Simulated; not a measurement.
Spin states of [Zn(Me)(OH)]+, started from a rough parent molecule geometry. Each multiplicity (2, 4) was relaxed separately from this start (or a copy with other small noise):

```xyz
7

Zn     0.0635    -0.4851     0.5901
C     -0.1243     1.1364    -0.6136
H     -0.8507     1.8133    -0.2255
H     -0.4623     0.7880    -1.5651
H      0.8301     1.6435    -0.7439
O      0.3032    -2.1759     0.8941
H      0.2404    -2.7203     1.6639
```

Charge 1. Energies are electronic, without zero-point terms. Only these multiplicities were tried. The multiplicity alone is fixed; the spatial state is the one that the search reached.

Results with B3LYP (VWN5)/def2-TZVP (unrestricted):

```json
[
 {"state": "doublet", "ΔE (kcal/mol)": "0.0", "<S²>": "0.77", "point group": "C1", "bonding": "same bonds, bent, 162°", "Hessian": "very flat minimum (lowest mode 20 cm⁻¹; its symmetry is not resolved)"},
 {"state": "quartet", "ΔE (kcal/mol)": "67.4", "<S²>": "3.76", "point group": "C1", "bonding": "complex of CH3 + HOZn (closest contact Zn···C 2.8 Å, total charge +1)", "Hessian": "very flat minimum (lowest mode 5i cm⁻¹; its symmetry is not resolved)"}
]
```

- doublet: distances Zn1–C2 2.083 Å, Zn1–O6 1.806 Å; angles at Zn1 162°.
- quartet: distances Zn1–O6 2.225 Å.

quartet: Which piece holds the charge and spin is not read from the run.
